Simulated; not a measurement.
CH6GaInO can be A, `[CH3][In]([OH])[GaH2]`, or B, `[CH3][GaH][O][InH2]`.

Gas-phase electronic energies from the program, PBE0-D4/def2-TZVP geometries. CCSD(T)/CBS is the MP2 limit (def2-TZVPP, def2-QZVPP) plus CCSD(T) − MP2 in def2-TZVPP, frozen cores. Functionals use def2-TZVPP. B3LYP here is the variant with VWN-RPA as its local correlation; programs differ in this. Elements past krypton have def2 core potentials. For Ga, In outer-core shells are correlated without core-valence functions, which leaves a few kJ/mol of doubt a bond. Scalar relativity is left out up to krypton. Each species was taken in one conformer, which may not be the lowest.

**Question.** Which is lower in electronic energy at CCSD(T)/CBS, and by how much? (An estimate is asked.)

**Answer.** Computed: B, by 20.1 kJ/mol.

**Question.** Give E(B) − E(A) in kJ/mol with BLYP-D4, r2SCAN-D4, CCSD(T)/def2-SVP, B2PLYP, LDA (SPW92), ωB97M-V, B3LYP. (Estimate.)

**Answer.** The calculation gave: BLYP-D4 -15.5, r2SCAN-D4 -20.8, CCSD(T)/def2-SVP -41.4, B2PLYP -21.3, LDA (SPW92) -16.7, ωB97M-V -20.7, B3LYP -12.7. None reverses the order clearly.

**Question.** Does the order hold for the free energy at 298.15 K (harmonic terms from PBE0-D4)? (Best estimate.)

**Answer.** Computed: Yes: G(B) − G(A) = -30.4 kJ/mol, for one conformer each. Modes under 60 cm⁻¹, often nearly free rotors, make the harmonic entropy too high.

Largest T1 diagnostic: 0.016.

From BLYP to BHLYP (50 % exact exchange), in def2-TZVPP and without D4, E(B) − E(A) moves by −9.7 kJ/mol. At CCSD(T), def2-SVP lies −21.4 kJ/mol from the extrapolated value and def2-TZVPP −5.8 kJ/mol.

Wall-clock times of runs on species here (10 atoms): BLYP-D4/def2-TZVPP single point (2 runs), 2.6 to 3.4 s each on 2 to 4 threads; PBE0-D4/def2-TZVP relaxation (2 runs), 93 s to 4.5 min each on 2 to 4 threads, plus one NVIDIA H100 GPU for one of the runs. They ran on AMD EPYC 7R13 or Arm Neoverse V1. The hosts and some GPUs were shared with other jobs. The program was a development build.
